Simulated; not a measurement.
`[CH3][Al]([CH3])[F]` + H₂O → `[CH3][Al-]([CH3])([OH2+])[F]` at 500 K and 1 bar (adduct formation).

Gas-phase electronic energies from the program, PBE0-D4/def2-TZVP geometries. CCSD(T)/CBS adds triple-zeta CCSD(T) − MP2 to the extrapolated MP2 energy (def2 sets, frozen cores). This one scheme is used for every species. Each species was taken in one conformer, which may not be the lowest.

| species | CCSD(T)/CBS energy (Eh) | H − E (kJ/mol) | S (J/(mol·K)) |
| --- | --- | --- | --- |
| `[CH3][Al]([CH3])[F]` | -421.62460 | 237.8 | 423.2 |
| H₂O | -76.37941 | 73.2 | 206.3 |
| `[CH3][Al-]([CH3])([OH2+])[F]` | -498.03698 | 320.2 | 473.3 |

H − E and S are ideal-gas, rigid-rotor, harmonic terms from PBE0-D4/def2-TZVP, for one conformer and one mirror image of each species. 1 Eh = 2625.50 kJ/mol, R = 8.31446 J/(mol·K).

By hand: ΔE, ΔH, ΔS and ΔG.

ΔE = (-498.03698) − (-421.62460) − (-76.37941) = -0.03297 Eh = -86.6 kJ/mol. Δ(H − E) = 320.2 − 237.8 − 73.2 = 9.2, so ΔH = -77.4 kJ/mol. ΔS = 473.3 − 423.2 − 206.3 = -156.2 J/(mol·K). ΔG = -77.4 − 500 × (-156.2)/1000 = 0.7 kJ/mol.

By hand: the equilibrium constant, and the temperature at which ΔG would vanish if ΔH and ΔS stayed fixed.

log₁₀ K = −ΔG/(RT ln 10) = -0.1. ΔG = 0 at ΔH/ΔS = 496 K.

The number of gas molecules changes by -1, which sets the sign of ΔS. The sign of ΔG lies within the doubt. A doubt of 5 kJ/mol in ΔE shifts log₁₀ K by 0.5 here. Other conformers and mirror images would add mixing entropy, several J/(mol·K) or more a flexible species. Modes under 60 cm⁻¹, often nearly free rotors, make the harmonic entropy too high. These are equilibria of isolated gas molecules and say nothing of rates. Largest T1 diagnostic: 0.011 (customary marks: 0.02 for closed shells, 0.045 for open ones).

Wall-clock times of runs on species here (3 to 13 atoms): PBE0-D4/def2-TZVP relaxation (3 runs), 0.8 to 30 s each; PBE0-D4/def2-TZVP vibrational analysis (3 runs), 0.8 s to 3.2 min each. They ran on 2 to 4 threads of Arm Neoverse V1 (where recorded). Some hosts were shared, so the times are rough. The program was a development build.
